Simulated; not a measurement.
All-electron atom: Am3+ in [Rn] 5f4 7s2 (not the ground configuration). Method: scalar-relativistic Kohn-Sham, TASK exchange with Perdew-Wang LDA correlation, spin-unpolarised, spherical densities, finite nucleus; meta-GGA in the generalised Kohn-Sham scheme; Fermi nuclear charge, rms radius 5.9048 fm; computed with a radial shooting solver on a logarithmic mesh with Libxc functionals.

Radial electron density D(r) = 4 pi r^2 rho(r):

r (bohr),D(r) (e/bohr)
0.002551,74.95
0.002994,86.63
0.003513,98.65
0.004123,110.4
0.0048,120.7
0.005632,129.7
0.00661,135.9
0.007757,138.7
0.00903,137.8
0.0106,133.7
0.01244,127.8
0.01459,122.7
0.01699,121.5
0.01994,126.5
0.0234,139.2
0.02746,157.5
0.03196,175.3
0.03751,187.2
0.04402,186.6
0.05165,173.9
0.06013,158.0
0.07057,149.3
0.08281,156.5
0.09718,173.5
0.1131,182.7
0.1328,170.6
0.1558,141.0
0.1828,116.9
0.2128,115.5
0.2498,128.9
0.2931,132.0
0.344,110.7
0.4004,78.98
0.4699,54.35
0.5514,45.38
0.6471,42.58
0.7534,36.96
0.8841,27.99
1.037,20.19
1.218,15.13
1.417,11.53
1.663,7.931
1.952,4.819
2.291,2.776
2.667,1.753
3.129,1.124
3.672,0.6269
4.309,0.2663
5.017,0.08542
5.887,0.01728
6.909,0.002185
8.108,0.0001625

D(r) has 4 maxima, at r = 0.00801, 0.0403, 0.113, 0.277 bohr, and minima at 0.0165, 0.0711, 0.198 bohr, inside which lie 1.84, 10.77, 30.06 electrons.

Cost: the calculation behind this needed 0.24 s of wall time on one thread (processor not recorded).
